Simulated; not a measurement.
The structure below was handed to an optimiser as a first guess. Be3O3, start arrangement: chair, atoms in the order Be-O-Be-O-Be-O.

```xyz
6

Be     1.5906     0.0000     0.2877
O      0.7953     1.3775    -0.2877
Be    -0.7953     1.3775     0.2877
O     -1.5906     0.0000    -0.2877
Be    -0.7953    -1.3775     0.2877
O      0.7953    -1.3775    -0.2877
```
Charge 0, spin multiplicity 1.

Level of theory: PBE0-D3(BJ)/def2-TZVP, restricted.

After 7 energy evaluations the energy has fallen by 145.7 kcal/mol and the atoms rearrange to a network that is planar, 9 bonds (3 Be with 4 neighbours, 3 O with 2 neighbours). Against the start: Newly counted as bonds: Be1–Be3 (2.76 → 2.18 Å), Be1–Be5 (2.76 → 2.18 Å), Be3–Be5 (2.75 → 2.18 Å). The end point (D3h): minimum.

Final geometry:
```xyz
6

Be     1.2585     0.0000     0.0000
O      0.7946     1.3763     0.0000
Be    -0.6292     1.0899     0.0000
O     -1.5892     0.0000     0.0000
Be    -0.6292    -1.0899     0.0000
O      0.7946    -1.3763     0.0000
```

The multiplicity was held at 1; other spin states were not compared, and one may lie lower. Bonds are judged by distance (1.2 times the sum of covalent radii, 1.32 for bridging hydrogen, 1.5 where pieces are held stiffly; atoms across a flat four-ring of two O, N, S or halogen bridges, and doubly bridged s-block atoms, are not joined).
